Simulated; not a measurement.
The numbers below are computed, except where a source is named.
P3+, 12 electrons, occupied as [Ne] 3s2. Level of theory: non-relativistic Kohn-Sham, BLYP, spin-polarised, spherical densities, point nucleus (a radial shooting solver on a logarithmic mesh with Libxc functionals).

Local quantities along the radius. ELF = 1/(1 + alpha^2) is the electron localisation function; alpha = (tau - tau_W)/tau_unif compares the Pauli kinetic energy density with that of the uniform gas (summed over spins); s = |grad rho|/(2 (3 pi^2)^(1/3) rho^(4/3)) is the reduced gradient; -r V(r) is the screened charge that the Kohn-Sham potential of spin up presents (atomic units).

r (bohr)    ELF       alpha       s  -r V(r)
0.003761  1.000    0.009018  0.3881    14.89
0.004207  1.000    0.009182  0.3897    14.87
0.004743  1.000    0.009383  0.3918    14.85
0.005348  1.000    0.009615  0.3941    14.82
0.005981  1.000    0.009865  0.3966    14.80
0.006744  1.000     0.01017  0.3996    14.77
0.007604  1.000     0.01054  0.4029    14.73
0.008573  1.000     0.01096  0.4068    14.69
0.009589  1.000     0.01142  0.4108    14.65
0.01081   1.000     0.01200  0.4157    14.60
0.01219   1.000     0.01270  0.4213    14.54
0.01363   1.000     0.01347  0.4273    14.48
0.01537   1.000     0.01447  0.4345    14.41
0.01733   1.000     0.01568  0.4428    14.33
0.01939   1.000     0.01706  0.4516    14.25
0.02186   1.000     0.01889  0.4624    14.15
0.02465   1.000     0.02119  0.4748    14.04
0.02779   0.999     0.02414  0.4891    13.91
0.03108   0.999     0.02767  0.5045    13.78
0.03505   0.999     0.03262  0.5234    13.63
0.03951   0.998     0.03928  0.5454    13.46
0.0442    0.998     0.04772  0.5690    13.29
0.04983   0.996     0.06030  0.5982    13.09
0.05618   0.994     0.07843  0.6320    12.87
0.06284   0.989      0.1031  0.6680    12.65
0.07085   0.980      0.1427  0.7116    12.39
0.07989   0.960      0.2043  0.7596    12.11
0.09007   0.916      0.3019  0.8099    11.81
0.1007    0.835      0.4446  0.8540    11.52
0.1136    0.684      0.6800  0.8882    11.18
0.1281    0.489       1.022  0.8916    10.82
0.1433    0.333       1.417  0.8476    10.46
0.1615    0.237       1.796  0.7376    10.06
0.1821    0.212       1.926  0.5802    9.639
0.2037    0.248       1.743  0.4355    9.240
0.2297    0.351       1.361  0.3301    8.816
0.259     0.506      0.9871  0.2908    8.389
0.292     0.660      0.7177  0.3039    7.950
0.3266    0.763      0.5580  0.3461    7.530
0.3682    0.827      0.4570  0.4108    7.081
0.4151    0.859      0.4046  0.4910    6.643
0.4643    0.869      0.3880  0.5801    6.255
0.5236    0.860      0.4030  0.6948    5.867
0.5903    0.823      0.4644  0.8343    5.513
0.6603    0.737      0.5976  0.9891    5.213
0.7444    0.546      0.9114   1.169    4.924
0.8394    0.288       1.572   1.312    4.671
0.9464    0.129       2.604   1.302    4.457
1.059     0.090       3.185   1.093    4.282
1.193     0.137       2.513  0.8106    4.123
1.346     0.361       1.331  0.6963    4.015
1.505     0.729      0.6091  0.7682    3.926
1.697     0.942      0.2474  0.9737    3.822
1.913     0.990      0.1005   1.283    3.717
2.14      0.998     0.04419   1.683    3.629
2.413     1.000     0.01870   2.295    3.551
2.721     1.000    0.008015   3.221    3.499
3.068     1.000    0.003448   4.710    3.473
3.431     1.000    0.001566   7.046    3.441
3.869     1.000   0.0006722   11.52    3.344
4.362     1.000   0.0002869   20.10    3.236
4.879     1.000   0.0001269   36.08    3.186
5.501     1.000  0.00005111   73.31    3.149

On this mesh the ELF has minima near r = 0.18, 1.1 bohr, which separate the shells, and maxima near 0.46 (0.87).

Time and hardware: the run behind this took 0.1 s of wall time on one thread (processor not recorded).
